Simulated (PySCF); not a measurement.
AtO: from constants to spectrum

UHF-CCSD(T) constants of AtO, ²Π (doublet), unpaired electrons π ↑ (PySCF, scalar-relativistic core potentials, basis sets At def2-TZVPP with ECP60, O def2-TZVPP; masses 209.9871 and 15.9949 u):

```
ωe              : 609.6 cm⁻¹
ωexe            : 2.9 cm⁻¹
Be              : 0.2865 cm⁻¹
αe              : 0.00194 cm⁻¹
D (centrifugal) : 2.53e-07 cm⁻¹
De to At + O    : 2.02 eV
```

Question: Give the vibrational terms G(v) and spacings up to v = 3.

Answer: G(v) = ωe(v+½) − ωexe(v+½)².

```json
{"v": "0", "G(v) (cm⁻¹)": "304", "G(v) − G(v−1)": "", "Bv (cm⁻¹)": "0.2855"}
{"v": "1", "G(v) (cm⁻¹)": "908", "G(v) − G(v−1)": "604", "Bv (cm⁻¹)": "0.2836"}
{"v": "2", "G(v) (cm⁻¹)": "1506", "G(v) − G(v−1)": "598", "Bv (cm⁻¹)": "0.2816"}
{"v": "3", "G(v) (cm⁻¹)": "2098", "G(v) − G(v−1)": "592", "Bv (cm⁻¹)": "0.2797"}
```

Question: How well does the Morse estimate ωe²/(4ωexe) reproduce De, and what is D0?

Answer: It gives 3.97 eV, 197 % of the computed De. D0 = De − G(0) = 2.02 − 0.04 = 1.98 eV.

Correlated steps freeze 5 core orbitals. Spin–orbit coupling is left out, which matters for elements this heavy, above all for dissociation energies. The CCSD T1 diagnostic is raised, a sign that a single reference may not be enough here. The state was picked by a PBE0 search and need not be the measured ground state.
